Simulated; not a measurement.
One start relaxed at several levels (unnamed code in def2-TZVP with def2 ECPs; the program runs unrestricted): HfCl2(OH), multiplicity 4.

```xyz
5

Hf    -0.1260     0.3786    -0.2971
Cl    -1.7005    -1.2402    -0.1970
Cl    -0.4363     2.1480    -1.5932
O      1.2079    -0.2219     0.8401
H      1.0549    -1.0646     1.2473
```
Charge 0, spin multiplicity 4.

Bonds are judged by distance (1.2 times the sum of covalent radii, 1.32 for bridging hydrogen, 1.5 where pieces are held stiffly; atoms across a flat four-ring of two O, N, S or halogen bridges, and doubly bridged s-block atoms, are not joined).

The Hf–H contact listed as lost is no hydride bond: in the start the hydroxyl hydrogen merely lies within the distance limit of Hf, and it stays on oxygen at every level.

The multiplicity alone is fixed; the levels may sit in different spatial states.

```
level         first stationary point  lowering from it (kcal/mol)                                                          final structure  point group  Cl–Hf bonds (Å)  Hf–O bonds (Å)  O–H bonds (Å)  lowest mode (cm⁻¹)  rough cost (core-s, shared machine)
------------  ----------------------  ---------------------------  -----------------------------------------------------------------------  -----------  ---------------  --------------  -------------  ------------------  -----------------------------------
PBE                          minimum                          0.0  lost Hf–H, centre T-shaped, trans Cl/Cl (bonds: 2 Cl–Hf, 1 Hf–O, 1 H–O)           C1   2.361 to 2.544           2.139          0.979                  39                                  400
r2SCAN                       minimum                          0.0  lost Hf–H, centre T-shaped, trans Cl/Cl (bonds: 2 Cl–Hf, 1 Hf–O, 1 H–O)           C1   2.361 to 2.530           2.148          0.970                  41                                 1000
B3LYP (VWN5)                 minimum                          0.0  lost Hf–H, centre T-shaped, trans Cl/Cl (bonds: 2 Cl–Hf, 1 Hf–O, 1 H–O)           C1   2.372 to 2.561           2.152          0.969                  40                                  500
PBE0                         minimum                          0.0  lost Hf–H, centre T-shaped, trans Cl/Cl (bonds: 2 Cl–Hf, 1 Hf–O, 1 H–O)           C1              [?]             [?]            [?]                  40                                  600
```

Problem. Estimate the withheld PBE0 entries.

Solution. 
- PBE0, Cl–Hf bonds (Å): 2.355 to 2.522
- PBE0, Hf–O bonds (Å): 2.144
- PBE0, O–H bonds (Å): 0.967

At the end point <S²> = 3.76. Spin–orbit coupling is left out, which matters for heavy atoms.
PBE: At this level the state lies 109.5 kcal/mol above the end found at multiplicity 2.
r2SCAN: At this level the state lies 109.8 kcal/mol above the end found at multiplicity 2.
B3LYP (VWN5): At this level the state lies 112.3 kcal/mol above the end found at multiplicity 2.
PBE0: At this level the state lies 112.5 kcal/mol above the end found at multiplicity 2.
